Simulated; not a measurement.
Spin moment (Bohr magnetons)/spin density at the nucleus (e/bohr^3) across the periodic table, neutral atoms in their NIST ground configurations, period by period with the f blocks last; some elements are not shown. All-electron calculation, scalar-relativistic Kohn-Sham, PBE, spin-polarised, spherical densities, finite nucleus; open shells are filled with parallel spins first (spin-orbit coupling, left out, can overturn this in heavy ions); Fermi nuclear charge, rms radius of each element as measured or else 0.836 A^(1/3) + 0.57 fm. Program: a radial shooting solver on a logarithmic mesh with Libxc functionals.

Li 1/0.223  B 1/-0.0216  C 2/-0.0215  N 3/-0.0125  O 2/0.0192  F 1/0.0105
Al 1/-0.139  Si 2/-0.233  P 3/-0.286  S 2/-0.110  Cl 1/-0.0249
K 1/1.20  Sc 1/-0.0129  Ti 2/0.00600  V 3/0.0347  Cr 6/3.04  Mn 5/0.0853  Fe 4/0.0788  Co 3/0.0527  Ni 2/0.0249  Cu 1/6.89  Ga 1/-0.438  Ge 2/-0.811  As 3/-1.12  Se 2/-0.655  Br 1/-0.274
Rb 1/3.28  Zr 2/-0.198  Nb 5/7.36  Mo 6/7.91  Tc 5/-0.227  Ru 4/11.6  Rh 3/13.4  Ag 1/17.0  In 1/-0.963  Sn 2/-1.82  Sb 3/-2.59  Te 2/-1.65  I 1/-0.746
Cs 1/7.60  Lu 1/-0.695  Hf 2/-0.743  Ta 3/-0.675  W 4/-0.620  Re 5/-0.600  Os 4/-0.179  Ir 3/-0.148  Pt 2/113  Au 1/128  Tl 1/-6.00  Pb 2/-12.0  Bi 3/-18.0  Po 2/-12.5  At 1/-6.23
Fr 1/52.1  Lr 1/-25.2  Rf 2/-5.00  Db 3/-2.52  Sg 4/0.858  Bh 5/4.76  Hs 4/8.37
La 1/-0.282  Ce 2/0.146  Pr 3/1.14  Nd 4/1.67  Pm 5/2.24  Sm 6/2.84  Eu 7/3.51  Gd 8/3.67  Tb 5/2.79  Dy 4/2.31  Ho 3/1.80  Er 2/1.24  Tm 1/0.646
Ac 1/-1.34  Th 2/-1.66  Pa 3/-0.193  U 4/0.570  Np 5/1.33  Pu 6/3.16  Am 7/3.86  Cm 8/3.21  Bk 5/2.69  Cf 4/1.96  Es 3/1.30  Fm 2/0.734  Md 1/0.299

Run times: 87 timed runs behind this took 0.06 to 0.64 s of wall time each (median 0.25 s), on one thread (processor not recorded).
